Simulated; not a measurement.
Isoelectronic series with 1 electrons, all held in the configuration 1s1, which need not be the ground one along the series. Method: Dirac Kohn-Sham, PBE, spin-unpolarised, spherical densities, finite nucleus; Fermi nuclear charge, rms radius of each element as measured or else 0.836 A^(1/3) + 0.57 fm; computed with a radial shooting solver on a logarithmic mesh with Libxc functionals. Total energies (hartree) and orbital eigenvalues (Ry):

[
 {"ion": "Th89+", "E (hartree)": "-4606.3001", "1s1/2": "-9158.659"},
 {"ion": "U91+", "E (hartree)": "-4848.1810", "1s1/2": "-9640.584"},
 {"ion": "Pu93+", "E (hartree)": "-5099.6171", "1s1/2": "-10141.55"},
 {"ion": "Cm95+", "E (hartree)": "-5361.3384", "1s1/2": "-10663.01"},
 {"ion": "Cf97+", "E (hartree)": "-5633.3417", "1s1/2": "-11204.96"},
 {"ion": "Fm99+", "E (hartree)": "-5916.3883", "1s1/2": "-11768.90"},
 {"ion": "No101+", "E (hartree)": "-6211.2722", "1s1/2": "-12356.43"},
 {"ion": "Rf103+", "E (hartree)": "-6518.3908", "1s1/2": "-12968.32"},
 {"ion": "Sg105+", "E (hartree)": "-6838.9317", "1s1/2": "-13606.93"},
 {"ion": "Hs107+", "E (hartree)": "-7173.6859", "1s1/2": "-14273.84"},
 {"ion": "Ds109+", "E (hartree)": "-7522.7342", "1s1/2": "-14969.21"}
]

Timing: 11 timed runs behind this took 0.02 to 0.03 s of wall time each (median 0.03 s), on one thread (processor not recorded).
